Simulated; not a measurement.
Reaction (ligand exchange at the Al–C bond): `C=[C]([AlH2])S` + `O[SiH2][AlH2]` → `[AlH2][O][SiH2][AlH2]` + `C=CS`

Program: an electronic-structure code. Geometries: PBE0-D4/def2-TZVP. ΔE: electronic, gas phase. CCSD(T)/CBS is the MP2 limit (def2-TZVPP, def2-QZVPP) plus CCSD(T) − MP2 in def2-TZVPP, frozen cores. This one scheme is used for every species. DFT in def2-TZVPP. Each species was taken in one conformer, which may not be the lowest.

| level | ΔE (kcal/mol) | difference from CCSD(T)/CBS |
| --- | --- | --- |
| r2SCAN0-D4 | -34.7 | -0.6 |
| B2PLYP | -35.5 | -1.4 |
| PBE | -31.9 | 2.2 |
| revPBE | -32.0 | 2.1 |
| MP2/def2-SVP | -36.5 | -2.4 |
| CCSD/def2-SVP | -37.2 | -3.1 |
| MP2/def2-TZVPP | -34.3 | -0.2 |
| CCSD/def2-TZVPP | -35.3 | -1.2 |
| HF/def2-QZVPP | -39.1 | -5.0 |
| MP2/CBS(def2) | -34.0 | 0.1 |
| CCSD(T)/CBS | -34.1 | 0 |

Largest T1 diagnostic among the species: 0.013.

At CCSD(T), def2-SVP lies −2.4 kcal/mol from the extrapolated value and def2-TZVPP −0.3 kcal/mol. In def2-TZVPP, CCSD(T) changes the Hartree–Fock value by +4.4 kcal/mol (the triples alone add +0.9 kcal/mol) and MP2 changes it by +4.4 kcal/mol. From PBE to PBE0 (25 % exact exchange), in def2-TZVPP and without D4, ΔE moves by −1.0 kcal/mol.

CCSD(T)/CBS has its own doubt, a few kJ/mol and more with outer-core shells, so smaller differences from it don't rank the levels.

Wall times of runs on species here (7 to 10 atoms): CCSD(T)/def2-SVP single point (4 runs), 0.5 to 3.1 s each on 2 to 4 threads; CCSD(T)/def2-QZVPP single point, 5.6 min on 4 threads. They ran on various Arm Neoverse and Intel Xeon processors. The hosts were shared, and the program was a development build.
